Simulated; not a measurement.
Reaction (substitution at a C–C bond): `C[SiH2]CC=S` + `C=N` → `C=NC[SiH2]C` + `C=S`

Program: an electronic-structure code. Geometries: PBE0-D4/def2-TZVP. ΔE: electronic, gas phase. CBS: MP2 limit from def2 TZ/QZ plus the TZ coupled-cluster correction, frozen cores. This one scheme is used for every species. Functionals use def2-TZVPP. B3LYP here is the variant with VWN-RPA as its local correlation; programs differ in this. HSE06 is defined as in plane-wave codes. One conformer a species, not always the lowest.

```
             level  ΔE (kJ/mol)  difference from CCSD(T)/CBS
       LDA (SPW92)         50.1                          0.4
            PBE-D4         51.5                          1.8
         revPBE-D4         51.3                          1.6
           BLYP-D4         47.9                         -1.8
         r2SCAN-D4         54.5                          4.8
            B97M-V         54.4                          4.7
           PBE0-D4         52.9                          3.2
          B3LYP-D4         49.2                         -0.5
        r2SCAN0-D4         54.7                          5.0
          HSE06-D4         53.0                          3.3
          BHLYP-D4         50.4                          0.7
      CAM-B3LYP-D4         47.1                         -2.6
           ωB97M-V         49.9                          0.2
            B2PLYP         48.2                         -1.5
          PBE-QIDH         53.0                          3.3
               PBE         49.6                         -0.1
            revPBE         49.1                         -0.6
              BLYP         44.1                         -5.6
            r2SCAN         54.0                          4.3
              PBE0         51.1                          1.4
           r2SCANh         54.0                          4.3
           r2SCAN0         54.0                          4.3
             HSE06         51.2                          1.5
             BHLYP         46.9                         -2.8
         CAM-B3LYP         45.0                         -4.7
           LC-ωPBE         49.2                         -0.5
RPA@PBE/def2-TZVPP         44.8                         -4.9
       HF/def2-SVP         41.9                         -7.8
      MP2/def2-SVP         46.9                         -2.8
  CCSD(T)/def2-SVP         41.1                         -8.6
     HF/def2-TZVPP         46.5                         -3.2
    MP2/def2-TZVPP         52.9                          3.2
SCS-MP2/def2-TZVPP         48.3                         -1.4
CCSD(T)/def2-TZVPP         47.7                         -2.0
     HF/def2-QZVPP         46.7                         -3.0
    MP2/def2-QZVPP         54.1                          4.4
SCS-MP2/def2-QZVPP         49.5                         -0.2
      HF/CBS(def2)         46.7                         -3.0
     MP2/CBS(def2)         54.9                          5.2
    CCSD/CBS(def2)         48.8                         -0.9
       CCSD(T)/CBS         49.7                            0
```

Largest T1 diagnostic among the species: 0.016.

At CCSD(T), def2-SVP lies −8.6 kJ/mol from the extrapolated value and def2-TZVPP −2.0 kJ/mol. Leaving LDA and LC-ωPBE aside and taking each functional with its dispersion term where it has one, the values spread over 7.6 kJ/mol, from CAM-B3LYP-D4 to r2SCAN0-D4.

CCSD(T)/CBS has its own doubt, a few kJ/mol and more with outer-core shells, so smaller differences from it don't rank the levels.

Wall-clock times of runs on species here (4 to 14 atoms): BLYP-D4/def2-TZVPP single point (4 runs), 0.55 to 2.5 s each on 2 to 4 threads; PBE0-D4/def2-TZVPP single point (4 runs), 0.6 to 3.7 s each on 2 to 4 threads; LC-wPBE/def2-TZVPP single point (3 runs), 0.75 to 3.1 s each on 2 to 4 threads; B3LYP-D4/def2-TZVPP single point (4 runs), 0.85 to 5.5 s each on 2 to 4 threads; CCSD(T)/def2-QZVPP single point (2 runs), 19 to 21 s each on 2 threads; PBE0-D4/def2-TZVP vibrational analysis (4 runs), 11 s to 3.1 min each on 2 to 4 threads. They ran on various AMD EPYC and Arm Neoverse processors (where recorded). Some hosts were shared with other jobs. The program was a development build.
